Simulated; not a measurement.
Abridged output of a molecular run:

```
Functional definition: HF
  name "HF"
  cite "Fock, Z. Phys. 61, 126 (1930) doi:10.1007/BF01340294"
  parent pbe
  exchange = exact_x
  correlation = 0
1533 factors; integrals over basis functions are off by at most 1.0e-3 eV
mean field evaluation 1: about -25226.9422 eV, gradient 3.4e1 eV
mean field evaluation 2: about -25227.2050 eV, gradient 3.4e1 eV
mean field evaluation 4: about -25230.2251 eV, gradient 4.2e0 eV
mean field evaluation 8: about -25230.2882 eV, gradient 2.7e-1 eV
mean field evaluation 16: about -25230.2887 eV, gradient 1.2e-6 eV
mean field -25230.28866216 eV, -927.1960066306 hartree, gradient 1.2e-6 eV, S^2 0.000000; 0 other end points of the search recorded, 0 dependent functions left out
13 core orbitals not correlated: weight in the atoms' cores, before any rotation towards them, 1.000 or more for the frozen orbitals, at most 0.000 for the correlated occupied ones
reference -25230.28866216 eV, -927.1960066306 hartree; 16, 16 occupied and 232, 232 virtual orbitals, 1533 factors
second order -24.77805807 eV of doubles, -0.00000000 eV of singles
cycle   1  -25.53370243 eV  change   -7.6e-1 eV  update   1.0e-1
cycle   2  -26.12430665 eV  change   -5.9e-1 eV  update   3.1e-2
cycle   3  -26.25290399 eV  change   -1.3e-1 eV  update   1.5e-2
cycle   4  -26.24423933 eV  change    8.7e-3 eV  update   3.4e-3
cycle   5  -26.24236302 eV  change    1.9e-3 eV  update   1.5e-3
cycle   6  -26.24285309 eV  change   -4.9e-4 eV  update   4.5e-4
cycle   7  -26.24266473 eV  change    1.9e-4 eV  update   1.8e-4
cycle   8  -26.24262151 eV  change    4.3e-5 eV  update   5.4e-5
cycle   9  -26.24263839 eV  change   -1.7e-5 eV  update   2.2e-5
perturbative correction -0.99197495 eV, -0.0364544071 hartree
Total energy: -25257.52327551 eV, -928.1968602108 hartree
```

Its atoms:

Z-matrix (Å, degrees):
```
C
Si 1 1.860
H 1 1.092 2 110.3
H 1 1.091 2 110.7 3 -120.0
H 1 1.092 2 110.6 3 119.8
C 2 1.911 1 109.6 3 58.6
H 2 1.488 1 111.8 3 -59.3
H 2 1.485 1 112.9 3 177.1
Cl 6 1.785 2 109.4 1 60.1
F 6 1.372 2 110.5 1 -59.8
H 6 1.092 2 114.4 1 178.4
```

Q: Which basis set was used?
A. def2-TZVPPD
B. def2-SVPD
C. def2-TZVPP
D. cc-pV(D+d)Z

A: C. It gives 261 functions.

Q: Write the keys of the input that set method, charge and spin (a neutral closed shell needs none for the last two).

A: 
```yaml
correlation: {method: ccsd_t}
```

Wall time of a run on this molecule (11 atoms): CCSD(T)/def2-TZVPP single point, 2.3 min. It ran on 4 threads of Arm Neoverse V2. The host was shared, so the time is rough. The program was a development build.
